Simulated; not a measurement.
Reaction (hydrogenolysis of the Si–N bond): `CC(C)O[Si]N` + H₂ → `CC(C)O[SiH]` + NH₃

Gas-phase electronic energies from the program, PBE0-D4/def2-TZVP geometries. CCSD(T)/CBS adds triple-zeta CCSD(T) − MP2 to the extrapolated MP2 energy (def2 sets, frozen cores). This one scheme is used for every species. One conformer a species, not always the lowest.

```tsv
species	CCSD(T)/def2-TZVPP energy (Eh)
`CC(C)O[Si]N`	-538.42893
H₂	-1.17233
`CC(C)O[SiH]`	-483.08812
NH₃	-56.47595
```

Work out ΔE.

ΔE = (-483.08812) + (-56.47595) − (-538.42893) − (-1.17233) = 0.03719 Eh = +23.3 kcal/mol. CCSD(T)/CBS gives +24.1 kcal/mol.

Largest T1 diagnostic among the species: 0.014.

At CCSD(T), def2-SVP lies −2.7 kcal/mol from the extrapolated value and def2-TZVPP −0.8 kcal/mol. The D4 term adds +1.6 kcal/mol with B3LYP and +0.9 kcal/mol with PBE0; it sums over pairs of atoms, weighted by their polarisabilities, and B3LYP, whose exchange is more repulsive, gets the larger term.

B3LYP here is the variant with VWN-RPA as its local correlation; programs differ in this.

Wall-clock times of runs on species here (2 to 15 atoms): PBE0-D4/def2-TZVPP single point (4 runs), 0.05 to 6 s each; CCSD(T)/def2-TZVPP single point (4 runs), 0.1 s to 30 min each. They ran on 2 to 4 threads of AMD EPYC 7R13 or Arm Neoverse V1 (where recorded). Some hosts were shared, so the times are rough. The program was a development build.
